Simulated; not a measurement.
Molecular dynamics of Ge2H6

Input:

```yaml
crystal:
  periodic: [false, false, false]
  atoms:
    - { symbol: Ge, position_ang: [-0.000276, -0.000182, -0.018217] }
    - { symbol: Ge, position_ang: [0.000732, 0.000197, 2.419424] }
    - { symbol: H, position_ang: [-1.434774, -0.236497, 2.960937] }
    - { symbol: H, position_ang: [0.922789, -1.124311, 2.962783] }
    - { symbol: H, position_ang: [0.513075, 1.361088, 2.962999] }
    - { symbol: H, position_ang: [1.440903, 0.197976, -0.560107] }
    - { symbol: H, position_ang: [-0.891916, 1.148418, -0.561968] }
    - { symbol: H, position_ang: [-0.548833, -1.346689, -0.562249] }
basis:
  gaussian: { orbitals: def2-SVP }
hamiltonian:
  xc: pbe
md:
  timestep: 1.0
  n_steps: 166
  ensemble: nvt_nose_hoover
  temperature: 300.0
  initial_velocities: maxwell_boltzmann
  seed: 730614
  nose_hoover: { tau: 3.0, chain_length: 1 }
```

Launched with:

```bash
$ dft run input.yaml --threads 2 --pin off --max-ram 3072MiB --backend cpu --events-out ev --progress --plain --runs-dir out
```

It starts from a relaxed structure.

Output, in part (one step line in 3, the closing report, with atoms numbered from 0):

```
md step     0: t =     0.00 fs  T =   300.0 K  F+E_penalty+E_count = -113102.13623775 eV  E_kin = 0.232668 eV  conserved = -113101.90356976 eV  (22 SCF iters)
md step     3: t =     3.00 fs  T =   197.3 K  F+E_penalty+E_count = -113102.03916356 eV  E_kin = 0.153018 eV  conserved = -113101.90045020 eV  (23 SCF iters)
md step     6: t =     6.00 fs  T =   313.9 K  F+E_penalty+E_count = -113102.02056926 eV  E_kin = 0.243482 eV  conserved = -113101.90185891 eV  (23 SCF iters)
md step     9: t =     9.00 fs  T =   385.7 K  F+E_penalty+E_count = -113101.91719610 eV  E_kin = 0.299122 eV  conserved = -113101.90075108 eV  (23 SCF iters)
md step    12: t =    12.00 fs  T =   156.9 K  F+E_penalty+E_count = -113101.70822933 eV  E_kin = 0.121667 eV  conserved = -113101.89649451 eV  (23 SCF iters)
md step    15: t =    15.00 fs  T =   485.7 K  F+E_penalty+E_count = -113101.80231166 eV  E_kin = 0.376685 eV  conserved = -113101.90152803 eV  (23 SCF iters)
md step    18: t =    18.00 fs  T =   281.4 K  F+E_penalty+E_count = -113101.64630869 eV  E_kin = 0.218234 eV  conserved = -113101.89674780 eV  (24 SCF iters)
md step    21: t =    21.00 fs  T =   298.5 K  F+E_penalty+E_count = -113101.69692850 eV  E_kin = 0.231501 eV  conserved = -113101.89890921 eV  (23 SCF iters)
md step    24: t =    24.00 fs  T =   354.1 K  F+E_penalty+E_count = -113101.81314425 eV  E_kin = 0.274661 eV  conserved = -113101.90162958 eV  (23 SCF iters)
md step    27: t =    27.00 fs  T =   148.7 K  F+E_penalty+E_count = -113101.72712161 eV  E_kin = 0.115320 eV  conserved = -113101.89756492 eV  (24 SCF iters)
md step    30: t =    30.00 fs  T =   454.3 K  F+E_penalty+E_count = -113101.90928298 eV  E_kin = 0.352315 eV  conserved = -113101.90160837 eV  (23 SCF iters)
md step    33: t =    33.00 fs  T =   328.3 K  F+E_penalty+E_count = -113101.95772379 eV  E_kin = 0.254611 eV  conserved = -113101.90098481 eV  (23 SCF iters)
md step    36: t =    36.00 fs  T =   209.3 K  F+E_penalty+E_count = -113101.99599378 eV  E_kin = 0.162349 eV  conserved = -113101.90083977 eV  (23 SCF iters)
md step    39: t =    39.00 fs  T =   270.7 K  F+E_penalty+E_count = -113102.08700535 eV  E_kin = 0.209922 eV  conserved = -113101.90341498 eV  (23 SCF iters)
md step    42: t =    42.00 fs  T =   189.8 K  F+E_penalty+E_count = -113102.00793270 eV  E_kin = 0.147209 eV  conserved = -113101.90078206 eV  (23 SCF iters)
md step    45: t =    45.00 fs  T =   345.6 K  F+E_penalty+E_count = -113102.00085735 eV  E_kin = 0.268031 eV  conserved = -113101.90182159 eV  (22 SCF iters)
md step    48: t =    48.00 fs  T =   391.4 K  F+E_penalty+E_count = -113101.90682740 eV  E_kin = 0.303533 eV  conserved = -113101.90179964 eV  (22 SCF iters)
md step    51: t =    51.00 fs  T =   153.3 K  F+E_penalty+E_count = -113101.72513637 eV  E_kin = 0.118913 eV  conserved = -113101.89771322 eV  (23 SCF iters)
md step    54: t =    54.00 fs  T =   424.5 K  F+E_penalty+E_count = -113101.80587290 eV  E_kin = 0.329202 eV  conserved = -113101.90184682 eV  (23 SCF iters)
md step    57: t =    57.00 fs  T =   312.5 K  F+E_penalty+E_count = -113101.67213727 eV  E_kin = 0.242366 eV  conserved = -113101.89662826 eV  (23 SCF iters)
md step    60: t =    60.00 fs  T =   356.0 K  F+E_penalty+E_count = -113101.73693481 eV  E_kin = 0.276134 eV  conserved = -113101.89743412 eV  (22 SCF iters)
md step    63: t =    63.00 fs  T =   360.9 K  F+E_penalty+E_count = -113101.91030470 eV  E_kin = 0.279879 eV  conserved = -113101.90287969 eV  (23 SCF iters)
md step    66: t =    66.00 fs  T =   113.5 K  F+E_penalty+E_count = -113101.84552685 eV  E_kin = 0.088024 eV  conserved = -113101.89966955 eV  (23 SCF iters)
md step    69: t =    69.00 fs  T =   304.3 K  F+E_penalty+E_count = -113101.95496116 eV  E_kin = 0.235971 eV  conserved = -113101.90275344 eV  (23 SCF iters)
md step    72: t =    72.00 fs  T =   399.1 K  F+E_penalty+E_count = -113101.95416346 eV  E_kin = 0.309562 eV  conserved = -113101.90083716 eV  (23 SCF iters)
md step    75: t =    75.00 fs  T =   284.6 K  F+E_penalty+E_count = -113101.93038487 eV  E_kin = 0.220699 eV  conserved = -113101.89925383 eV  (23 SCF iters)
md step    78: t =    78.00 fs  T =   329.3 K  F+E_penalty+E_count = -113102.04534996 eV  E_kin = 0.255415 eV  conserved = -113101.90329730 eV  (23 SCF iters)
md step    81: t =    81.00 fs  T =   149.1 K  F+E_penalty+E_count = -113101.96809501 eV  E_kin = 0.115640 eV  conserved = -113101.90127550 eV  (23 SCF iters)
md step    84: t =    84.00 fs  T =   216.1 K  F+E_penalty+E_count = -113101.95630864 eV  E_kin = 0.167631 eV  conserved = -113101.90170977 eV  (23 SCF iters)
md step    87: t =    87.00 fs  T =   495.8 K  F+E_penalty+E_count = -113101.91503944 eV  E_kin = 0.384529 eV  conserved = -113101.90106106 eV  (21 SCF iters)
md step    90: t =    90.00 fs  T =   260.6 K  F+E_penalty+E_count = -113101.70741337 eV  E_kin = 0.202120 eV  conserved = -113101.89552739 eV  (22 SCF iters)
md step    93: t =    93.00 fs  T =   397.6 K  F+E_penalty+E_count = -113101.82403484 eV  E_kin = 0.308381 eV  conserved = -113101.90041462 eV  (23 SCF iters)
md step    96: t =    96.00 fs  T =   244.2 K  F+E_penalty+E_count = -113101.81558863 eV  E_kin = 0.189385 eV  conserved = -113101.90029000 eV  (23 SCF iters)
md step    99: t =    99.00 fs  T =   227.7 K  F+E_penalty+E_count = -113101.82546429 eV  E_kin = 0.176583 eV  conserved = -113101.89894141 eV  (23 SCF iters)
md step   102: t =   102.00 fs  T =   422.8 K  F+E_penalty+E_count = -113101.94770975 eV  E_kin = 0.327910 eV  conserved = -113101.90279700 eV  (22 SCF iters)
md step   105: t =   105.00 fs  T =   212.4 K  F+E_penalty+E_count = -113101.86022922 eV  E_kin = 0.164752 eV  conserved = -113101.89876760 eV  (23 SCF iters)
md step   108: t =   108.00 fs  T =   303.0 K  F+E_penalty+E_count = -113101.92742421 eV  E_kin = 0.235006 eV  conserved = -113101.90152286 eV  (22 SCF iters)
md step   111: t =   111.00 fs  T =   294.7 K  F+E_penalty+E_count = -113101.90133807 eV  E_kin = 0.228527 eV  conserved = -113101.90104190 eV  (22 SCF iters)
md step   114: t =   114.00 fs  T =   236.3 K  F+E_penalty+E_count = -113101.82512234 eV  E_kin = 0.183253 eV  conserved = -113101.89811989 eV  (23 SCF iters)
md step   117: t =   117.00 fs  T =   470.9 K  F+E_penalty+E_count = -113101.92585857 eV  E_kin = 0.365180 eV  conserved = -113101.90269911 eV  (21 SCF iters)
md step   120: t =   120.00 fs  T =   207.7 K  F+E_penalty+E_count = -113101.81141130 eV  E_kin = 0.161060 eV  conserved = -113101.89854964 eV  (23 SCF iters)
md step   123: t =   123.00 fs  T =   249.7 K  F+E_penalty+E_count = -113101.84434814 eV  E_kin = 0.193630 eV  conserved = -113101.90060154 eV  (23 SCF iters)
md step   126: t =   126.00 fs  T =   369.1 K  F+E_penalty+E_count = -113101.86590097 eV  E_kin = 0.286242 eV  conserved = -113101.90054081 eV  (22 SCF iters)
md step   129: t =   129.00 fs  T =   291.6 K  F+E_penalty+E_count = -113101.80582420 eV  E_kin = 0.226156 eV  conserved = -113101.89727622 eV  (23 SCF iters)
md step   132: t =   132.00 fs  T =   423.7 K  F+E_penalty+E_count = -113101.96070523 eV  E_kin = 0.328583 eV  conserved = -113101.90163509 eV  (22 SCF iters)
md step   135: t =   135.00 fs  T =   215.7 K  F+E_penalty+E_count = -113101.97488802 eV  E_kin = 0.167287 eV  conserved = -113101.90110904 eV  (23 SCF iters)
md step   138: t =   138.00 fs  T =   188.5 K  F+E_penalty+E_count = -113101.99264747 eV  E_kin = 0.146218 eV  conserved = -113101.90128381 eV  (23 SCF iters)
md step   141: t =   141.00 fs  T =   340.1 K  F+E_penalty+E_count = -113102.03578345 eV  E_kin = 0.263803 eV  conserved = -113101.90240146 eV  (23 SCF iters)
md step   144: t =   144.00 fs  T =   295.5 K  F+E_penalty+E_count = -113101.93588799 eV  E_kin = 0.229213 eV  conserved = -113101.89932796 eV  (23 SCF iters)
md step   147: t =   147.00 fs  T =   362.2 K  F+E_penalty+E_count = -113101.94873877 eV  E_kin = 0.280926 eV  conserved = -113101.90109212 eV  (24 SCF iters)
md step   150: t =   150.00 fs  T =   256.0 K  F+E_penalty+E_count = -113101.89706329 eV  E_kin = 0.198577 eV  conserved = -113101.90163926 eV  (23 SCF iters)
md step   153: t =   153.00 fs  T =   131.7 K  F+E_penalty+E_count = -113101.78267851 eV  E_kin = 0.102152 eV  conserved = -113101.89884097 eV  (23 SCF iters)
md step   156: t =   156.00 fs  T =   476.8 K  F+E_penalty+E_count = -113101.83692425 eV  E_kin = 0.369782 eV  conserved = -113101.90153593 eV  (22 SCF iters)
md step   159: t =   159.00 fs  T =   315.0 K  F+E_penalty+E_count = -113101.61351670 eV  E_kin = 0.244277 eV  conserved = -113101.89476800 eV  (23 SCF iters)
md step   162: t =   162.00 fs  T =   323.9 K  F+E_penalty+E_count = -113101.64039005 eV  E_kin = 0.251225 eV  conserved = -113101.89608377 eV  (23 SCF iters)
md step   165: t =   165.00 fs  T =   385.3 K  F+E_penalty+E_count = -113101.80114821 eV  E_kin = 0.298811 eV  conserved = -113101.90153351 eV  (22 SCF iters)
md step   166: t =   166.00 fs  T =   263.1 K  F+E_penalty+E_count = -113101.77192846 eV  E_kin = 0.204077 eV  conserved = -113101.90008336 eV  (24 SCF iters)
Total energy: -113101.77196590 eV, -4156.4134566125 hartree
Atom 0 at     0.010486    -0.008005    -0.044596 Å, force    -1.597619    -0.528880     0.622419 eV/Å
Atom 1 at    -0.012321     0.006834     2.447195 Å, force     0.675395    -1.099129    -0.791590 eV/Å
Atom 2 at    -1.297039     0.125410     3.298937 Å, force    -0.184564    -0.362617    -0.204380 eV/Å
Atom 3 at     0.845355    -1.351120     2.607151 Å, force    -0.452758     0.757243     0.562172 eV/Å
Atom 4 at     0.746274     1.270115     2.837782 Å, force     0.514910     0.265809     0.161849 eV/Å
Atom 5 at     1.360018     0.422812    -0.522510 Å, force     0.836530     0.384001    -0.300613 eV/Å
Atom 6 at    -1.126130     0.992232    -0.357357 Å, force     0.064603     0.192602    -0.444858 eV/Å
Atom 7 at    -0.362126    -1.374007    -0.761931 Å, force     0.143503     0.390971     0.395000 eV/Å
Dipole moment:     0.000987     0.012199     0.016523 e Å
```

All steps were run. The conserved energy stayed within 1.3 meV per atom of its start (net change 0.44 meV per atom), so the integration is sound. A run of 0.17 ps of so small a system gives no equilibrium averages.

The same pairs are bonded in the first frame and the last. Pairs count as bonded within 1.25 times the sum of covalent radii (0.12 Å more for H–H).

Last frame:

```xyz
8
Properties=species:S:1:pos:R:3
Ge 0.011 -0.008 -0.045
Ge -0.012 0.007 2.447
H -1.297 0.125 3.299
H 0.845 -1.351 2.607
H 0.746 1.270 2.838
H 1.360 0.423 -0.522
H -1.126 0.992 -0.357
H -0.362 -1.374 -0.762
```

The run took 3.6 min on 2 threads of Arm Neoverse V1, with other jobs on the host, peak memory 0.13 GiB.
